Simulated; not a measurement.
Input for the program:
Input:
```yaml
crystal:
  periodic: [false, false, false]
  atoms:
    - {symbol: Cl, position_ang: [-0.00000000, -0.00000000, -0.07094563]}
    - {symbol: H, position_ang: [0.00000000, 0.00000000, 1.20607566]}
basis:
  gaussian:
    orbitals: STO-3G
magnetization: {spin_polarized: false}
correlation: {method: ccsd_t, electrons: all}
```

Problem. What does this run give for the number of basis functions, coupled-cluster correlation energy (without the perturbative part), total energy, MP2 correlation energy, T1 diagnostic?

Solution. 
```json
{
  "number_of_basis_functions": "10",
  "coupled-cluster correlation energy (without the perturbative part)": "-0.0192 Eh",
  "total_energy": "-455.154121 Ha",
  "MP2 correlation energy": "-0.0129 Eh",
  "T1 diagnostic": "0.003"
}
```
